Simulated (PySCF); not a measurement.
Precursor series metal swap MX4 CH3. All species are isolated molecules in the gas phase. One relaxed conformer stands for each flexible species; it need not be the lowest.

The HOMO–LUMO gap from two functionals at the same geometries (TPSS-D3(BJ)/def2-SVP), both in PySCF: PBE-D3(BJ)/def2-TZVP and TPSSh-D3(BJ)/def2-TZVP. 

```
species                       TPSSh-D3(BJ)/def2-TZVP (eV)
----------------------------  ---------------------------
M = Zr ([Zr(CH3)4])                                  5.43
M = Nb, oxo ([Nb(=O)(CH3)3])                         5.23
M = Ta, oxo ([Ta(=O)(CH3)3])                         5.59
M = Mo, dioxo                                        4.58
```

Problem. What does PBE-D3(BJ)/def2-TZVP give for each?

Solution. 
- M = Zr ([Zr(CH3)4]): 4.28
- M = Nb, oxo ([Nb(=O)(CH3)3]): 4.15
- M = Ta, oxo ([Ta(=O)(CH3)3]): 4.51
- M = Mo, dioxo: 3.60
Over these rows, drawn at random from the members with no instability flagged (it was tested for open shells, ions and some series alone), PBE minus TPSSh-D3(BJ): mean -1.07 eV, from -1.15 eV to -0.98 eV.
